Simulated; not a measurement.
A set of 12 reactions (isomerisation), with CCSD(T)/CBS values in kJ/mol:

```
                                     reaction      ΔE
                   `FC1(Br)CC1` → `FC/C=C/Br`   -32.0
        `[GaH2][O][GeH3]` → `[OH][GaH][GeH3]`   -13.6
   `OC(F)([SiH3])[SiH3]` → `O[SiH](F)C[SiH3]`  -455.8
                          `NCC(O)O` → `OCNCO`    40.7
                    `CC(O)(Cl)I` → `COC(Cl)I`    71.5
        `CC1(C)CCCC1` → `C[C@@H]1CCC[C@@H]1C`     6.4
      `CC1(C)CCCC1` → `C[C@@H]1CC[C@@H](C)C1`     3.5
                    `C#CCCCO` → `C=C1CC1(C)O`     9.4
                          `CN(C)BO` → `BNCOC`   199.8
`C[SiH2][AlH][GaH2]` → `C[SiH]([AlH2])[GaH2]`     1.4
            `NC1(F)N[SiH2]1` → `N[Si]1(F)CN1`  -314.8
     `O[SiH2]C[SiH2]Cl` → `O[SiH]([SiH3])CCl`   182.1
```

Isolated molecules relaxed with PBE0-D4/def2-TZVP; ΔE leaves out vibrations. CBS: MP2 limit from def2 TZ/QZ plus the TZ coupled-cluster correction, frozen cores. Functionals use def2-TZVPP. B3LYP here is the variant with VWN-RPA as its local correlation; programs differ in this. Elements past krypton have def2 core potentials. For Br, Ga, Ge, I outer-core shells are correlated without core-valence functions, which leaves a few kJ/mol of doubt a bond. Scalar relativity is left out up to krypton. Each species was taken in one conformer, which may not be the lowest.

(1) Give the mean, mean absolute and largest difference (level minus CCSD(T)/CBS, kJ/mol) for: PBE-D4, r2SCAN-D4, ωB97X-V, ωB97M-V, B2PLYP, PBE, PBE0, B3LYP, HF/def2-TZVPP, MP2/def2-TZVPP, HF/def2-QZVPP, MP2/def2-QZVPP, HF/CBS(def2), CCSD/CBS(def2). (Estimate.)

The largest T1 diagnostic in the set is 0.014, for `[GaH2][O][GeH3]` (customary mark 0.02).

CCSD(T)/CBS is a level of theory with its own doubt, and the functionals carry their triple-zeta basis error, so these figures describe this set and don't rank the functionals.

Answers

(1) The program gave:
| level | mean | mean absolute | largest |
| --- | --- | --- | --- |
| PBE-D4 | 0.9 | 14.9 | 44.6 |
| r2SCAN-D4 | 0.4 | 6.6 | -24.6 |
| ωB97X-V | 1.8 | 9.4 | 22.5 |
| ωB97M-V | 1.9 | 5.3 | 13.1 |
| B2PLYP | -0.5 | 3.7 | -6.5 |
| PBE | 0.3 | 15.4 | 43.4 |
| PBE0 | -0.2 | 10.9 | -27.7 |
| B3LYP | -1.9 | 8.5 | 20.1 |
| HF/def2-TZVPP | -1.9 | 11.4 | 24.6 |
| MP2/def2-TZVPP | 1.6 | 6.0 | -15.6 |
| HF/def2-QZVPP | -2.3 | 12.3 | 26.7 |
| MP2/def2-QZVPP | 1.1 | 7.1 | -20.2 |
| HF/CBS(def2) | -2.3 | 12.5 | 27.0 |
| CCSD/CBS(def2) | -0.7 | 1.9 | -5.4 |

Wall times of runs on species here (8 to 21 atoms): PBE-D4/def2-TZVPP single point (23 runs), 0.8 to 6.5 s each on 2 to 4 threads, plus one NVIDIA H100 GPU for 3 of the runs; B97M-V/def2-TZVPP single point (18 runs), 2.5 to 13 s each on 2 to 4 threads, plus one NVIDIA H100 GPU for 3 of the runs; MP2/def2-QZVPP single point (23 runs), 7.5 to 50 s each on 2 to 4 threads, plus one NVIDIA H100 GPU for 3 of the runs; CCSD(T)/def2-TZVPP single point (23 runs), 22 s to 19 min each on 2 to 4 threads, plus one NVIDIA H100 GPU for 3 of the runs. They ran on various AMD EPYC, Arm Neoverse and Intel Xeon processors (where recorded). Some hosts and some GPUs were shared with other jobs. The program was a development build.
